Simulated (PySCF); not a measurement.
## What settings do to a single point of [Yb(H2O)]3+

The sound run of [Yb(H2O)]3+ (singlet in the valence; each metal's 4f electrons, 13 of them, lie in its core potential, out of spins and levels) uses PySCF 2.14.0, RKS PBE, Yb lcecp-1-SVP with ECP59, O def2-SVP, H def2-SVP; non-relativistic Hamiltonian with scalar-relativistic core potentials where named; density fitting; no spin-orbit coupling, grid (50, 194), threshold 1e-8 Eh and 55 cycles, at the relaxed geometry:

```xyz
4

Yb    0.0000    0.0000   -0.0526
O     0.0000    0.0000    2.0734
H     0.7915    0.0000    2.7135
H    -0.7915    0.0000    2.7135
```

There Yb1 has a Mulliken charge of 2.47 e and the dipole about the centre of mass is 3.98 D. Each run below changes one thing and starts from free metal ions and neutral atoms unless it says otherwise; with 55 cycles, smearing, a level shift and second-order steps follow where DIIS fails, and their cycles count. Energy shifts count from the sound run. On f atoms grids over 110 angular points are at least (60, 302).

```tsv
change	outcome	cycles	energy shift (eV)	largest force component (eV/Å)	charge on Yb1 (e)	dipole about the centre of mass (D)
charge changed by +1, spin kept, limit 57 cycles	refused	–	–	–	–	–
start from a density of up to 30 smeared cycles (not counted)	converged	6	0.0000	0.00	2.47	3.98
cycle limit 8	not converged	8	–	–	–	–
```

(1) One further run converged with energy shift (eV) 0.0457, largest force component (eV/Å) 0.11, charge on Yb1 (e) 2.47, dipole about the centre of mass (D) 3.98. Which change was it?
A. threshold 0.0001
B. all coordinates × 0.94
C. grid (30, 86)

(2) And the other changes listed?

Forces carry noise of the integration grid, about 0.01 to 0.03 eV/Å.

An lcecp potential fixes the number of 4f electrons, so in runs with it no electron can move into or out of that shell.

Answers

(1) C.

(2) 
| change | outcome | cycles | energy shift (eV) | largest force component (eV/Å) | charge on Yb1 (e) | dipole about the centre of mass (D) |
| --- | --- | --- | --- | --- | --- | --- |
| all coordinates × 0.94 | converged | 10 | 0.32 | 2.57 | 2.43 | 3.87 |
| threshold 0.0001 | converged | 8 | 0.0001 | 0.02 | 2.47 | 3.99 |

Run times: 7 of the runs behind this (PySCF; inputs of 4 atoms; 1 unconverged or failed) lasted 0.6 to 7.1 s of wall time each (median 1.2 s), on 2 threads of Arm Neoverse V2. The hosts were shared, so the times are rough.
